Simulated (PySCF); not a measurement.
The isolated species `CN(C)B1NBNBN1` is ionised with synchrotron light (hν = 900.0 eV). Calculated photoelectron kinetic energies of its computed core levels, recoil neglected:

```json
{"line": "1", "kinetic energy (eV)": "704.71"}
{"line": "2", "kinetic energy (eV)": "704.35"}
{"line": "3", "kinetic energy (eV)": "608.44"}
{"line": "4", "kinetic energy (eV)": "495.89"}
{"line": "5", "kinetic energy (eV)": "495.88"}
{"line": "6", "kinetic energy (eV)": "495.57"}
```

Level of theory: PySCF, delta-SCF UKS SCAN, pcX-2 on the ionised atom, pcseg-1 elsewhere, spin-free X2C.

**Question.** Which element, shell and site does each line come from? Numbering: `[CH3:1][N:2]([CH3:3])[B:4]1[NH:5][BH:6][NH:7][BH:8][NH:9]1`.

**Answer.** Against the vacuum level, binding energy = hν − kinetic energy.

```
line  binding energy (eV)  level  atoms             environment
   1               195.29   B 1s  B6/B8  three-coordinate boron
   2               195.65   B 1s     B4  three-coordinate boron
   3               291.56   C 1s  C1/C3         N-methyl carbon
   4               404.11   N 1s  N5/N9    boron-bound nitrogen
   5               404.12   N 1s     N7    boron-bound nitrogen
   6               404.43   N 1s     N2    boron-bound nitrogen
```

**Question.** Where does line 1 move with hν = 1000.0 eV?

**Answer.** To 1000.0 − 195.29 = 804.71 eV; every photoline shifts by the change in photon energy, +100.0 eV.

Lowest listed N 1s: N5/N9, bonded to H and 2 B. Highest, 0.32 eV above it: N2, bonded to 2 C and B. The widest gap between neighbouring values is 0.31 eV, between 404.12 and 404.43 eV. The values 404.11 and 404.12 eV lie too close for their order to be trusted.

**Question.** Which photon energy gives electrons from B 1s of B4 a kinetic energy of 150 eV, and what is their de Broglie wavelength?

**Answer.** hν = 195.65 + 150 = 345.65 eV, recoil neglected; λ = 12.264 Å/√(E/eV) = 1.00 Å.

Other core shells, valence and Auger electrons aren't listed. Atoms equivalent by their bonding share one computed value, that of the first of them. Geometry: PBE0-D3(BJ)/def2-SVP; no solvent, vibrations or thermal averaging.

Cost: the PySCF run behind this (20 atoms in its input) needed 89 s of wall time on one thread of AMD EPYC 9B14, with a peak memory of 0.82 GiB. The host was shared with other jobs.
